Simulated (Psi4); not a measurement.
thallium atom (Tl), doublet (core potentials on Tl).

Here is a job for Psi4.
```
memory 2 GB

molecule mol {
0 2
Tl    0.000000    0.000000    0.000000
}

set {
  basis def2-sv(p)
  reference uks
}

energy('m06-2x')
print_variables()
```

Task: Predict the <S^2> from M06-2X/def2-SV(P).

Result: 0.754

Task: What is the computed total energy (M06-2X/def2-SV(P))?

Result: -172.379903 Ha

Task: What is the computed number of basis functions (M06-2X/def2-SV(P))?

Result: 26

These values belong to the state on which the SCF converged, which isn't shown to be the lowest.
